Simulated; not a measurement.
Geometry optimisation, RKS PBE/def2-SVP.

Input file:

```yaml
crystal:
  periodic: [false, false, false]
  atoms:
    - { symbol: Ta, position_ang: [0.0, 0.0, 0.0] }
    - { symbol: F, position_ang: [2.28, 0.0, 0.0] }
    - { symbol: "N", position_ang: [0.0, 0.0, 2.16] }
    - { symbol: H, position_ang: [-0.2456, -0.8845, 2.69] }
    - { symbol: H, position_ang: [0.2456, 0.8845, 2.69] }
    - { symbol: F, position_ang: [0.0, 0.0, -1.93] }
    - { symbol: Cl, position_ang: [-1.235, 2.139, 0.0] }
    - { symbol: O, position_ang: [-1.01, -1.7493, 0.0] }
    - { symbol: H, position_ang: [-1.6563, -1.7655, 0.776] }
    - { symbol: Si, position_ang: [0.9018, 2.4155, -1.2376] }
    - { symbol: H, position_ang: [2.0689, 2.1315, -2.0677] }
    - { symbol: H, position_ang: [-0.1647, 2.9642, -2.0702] }
    - { symbol: H, position_ang: [1.2623, 3.3856, -0.2078] }
    - { symbol: H, position_ang: [2.1331, 1.1399, -0.5841] }
basis:
  gaussian: { orbitals: def2-SVP }
hamiltonian:
  xc: pbe
relax:
  f_tol: 0.15
  max_steps: 25
  restrain:
    - { distance: [0, 9], at: 3.76, k: 30.0 }
    - { distance: [13, 1], at: 2.12, k: 30.0 }
    - { distance: [0, 1], at: 1.93, k: 30.0 }
    - { distance: [13, 9], at: 1.46, k: 30.0 }
```

Command:

```bash
$ dft run input.yaml --threads 4 --pin off --max-ram 5120MiB --backend cpu --events-out ev --progress --plain --runs-dir out
```

Task: Where does it end, and by what steps?

Result: It did not converge within its limit. The restraints hold the end off the free minimum; the threshold counts their pulls, which the force column leaves out. Restrained pairs: Ta1–Si10 (2.86 → 3.77 Å), F2–H14 (1.29 → 2.14 Å), Ta1–F2 (2.28 → 1.92 Å), Si10–H14 (1.89 → 1.48 Å). After 24 steps the energy has fallen by 5.159 eV (the restraints' own energy left out); H4 moved furthest, 2.14 Å.

```
step  energy less start (eV)  largest force component (eV/Å)  accepted
   0                  0.0000                           2.284       yes
   1                 -0.4837                           3.325       yes
   2                 -1.2727                           4.173       yes
   3                 -2.6489                           3.819       yes
   4                 -3.6732                           1.880       yes
   5                 -4.2385                           0.877       yes
   6                 -4.5557                           0.529       yes
   7                 -4.6846                           0.745       yes
   8                 -4.7294                           1.503       yes
   9                 -4.8111                           0.686       yes
  10                 -4.8766                           0.707       yes
  11                 -4.9334                           0.582       yes
  12                 -4.9813                           0.553       yes
  13                 -5.0045                           0.958       yes
  14                 -5.0465                           0.635       yes
  15                 -5.0734                           0.495       yes
  16                 -5.0897                           0.496       yes
  17                 -5.1019                           0.512       yes
  18                 -5.1074                           0.556       yes
  19                 -5.1150                           0.601       yes
  20                 -5.1199                           0.617       yes
  21                 -5.1298                           0.641       yes
  22                 -5.1359                           0.657       yes
  23                 -5.1451                           0.747       yes
  24                 -5.1593                           0.694       yes
```

```xyz
14
Properties=species:S:1:pos:R:3
Ta -0.493 -0.347 -0.057
F 1.353 -0.878 -0.103
N 0.108 0.608 1.590
H 1.087 0.600 1.902
H -0.437 1.315 2.101
F -0.405 -0.055 -1.939
Cl -2.435 1.002 0.028
O -1.267 -2.023 0.349
H -1.460 -2.451 1.201
Si 1.710 2.567 -0.971
H 2.483 2.940 -2.231
H 0.247 2.943 -1.155
H 2.251 3.327 0.217
H 1.837 1.114 -0.716
```

Run time: 28 s on 4 threads of AMD EPYC 9R45 96-Core Processor (Zen 5) (shared host), peak memory 0.27 GiB.
